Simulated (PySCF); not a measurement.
**Hf(C5H4F)Cl3 (SMILES F[c-]12->[Hf+]345([Cl])([Cl])([Cl])<-[cH]([cH]->3[cH]->41)[cH]->52): shieldings with and without spin–orbit coupling**

Bonds: Hf1-C2 2.543 Å, Hf1-C4 2.511 Å, Hf1-C5 2.469 Å, Hf1-C6 2.475 Å, Hf1-C7 2.514 Å, Hf1-Cl12 2.354 Å, Hf1-Cl13 2.351 Å, Hf1-Cl14 2.351 Å, C2-F3 1.319 Å, C2-C4 1.410 Å, C2-C7 1.411 Å, C4-C5 1.421 Å, C5-C6 1.415 Å, C6-C7 1.419 Å. C4 carries H8; C5 carries H9; C6 carries H10; C7 carries H11.

Method: GIAO shieldings at PBE0/pcSseg-1 (x2c-TZVPall-2c with s functions decontracted on Hf, pcSseg-1 with s functions decontracted on Cl), isolated molecule, Gaussian nuclear model, structure from PBE0-D3(BJ)/def2-SVP; PySCF 2.14 with density-fitted X2C routines.

Equivalent atoms are averaged.

Isotropic shieldings, scalar-relativistic X2C:
```json
{"atoms": "Hf1", "σ (ppm)": "4520"}
{"atoms": "Cl12/Cl13/Cl14", "σ (ppm)": "559.2"}
{"atoms": "F3", "σ (ppm)": "305.7"}
{"atoms": "C2", "σ (ppm)": "26.7"}
{"atoms": "C4/C7", "σ (ppm)": "78.1"}
{"atoms": "C5/C6", "σ (ppm)": "73.7"}
{"atoms": "H8/H11", "σ (ppm)": "24.93"}
{"atoms": "H9/H10", "σ (ppm)": "25.15"}
```

Task: Give the shieldings of the two-component calculation and the changes.

Result: 
| atoms | place against the nearest atom past Zn | spin change | σ, full (ppm) |
| --- | --- | --- | --- |
| Hf1 | itself | +3166 | 7686 |
| Cl12/Cl13/Cl14 | bonded | +33.6 | 592.7 |
| F3 | 2 bonds away | +0.7 | 306.4 |
| C2 | bonded | 0.0 | 26.7 |
| C4/C7 | bonded | +0.5 | 78.7 |
| C5/C6 | bonded | -0.7 | 73.1 |
| H8/H11 | 2 bonds away | -0.03 | 24.90 |
| H9/H10 | 2 bonds away | +0.05 | 25.20 |

Spin change: spin–orbit X2C less spin-free X2C; at a heavy nucleus it also holds the spin-dependent field terms, which shield all compounds of the element alike (a few ppm at F already). Among H and C the largest spin change is at C5/C6 (bonded): deshielded by 0.7 ppm, so its chemical shift rises against a spin-free estimate.

Task: How much does spin–orbit coupling lower the total energy, and what happens to the HOMO–LUMO gap?

Result: With screened-nuclear spin–orbit coupling the energy falls by 267.2 eV, nearly all of it in the cores of the heavy atoms; the gap goes from 6.01 to 5.96 eV.

Timing: of two timed runs behind this (inputs of 14 atoms), the shorter took 6.1 min of wall time and the longer 23 min, on one thread of Arm Neoverse V2. The hosts were shared with other jobs.
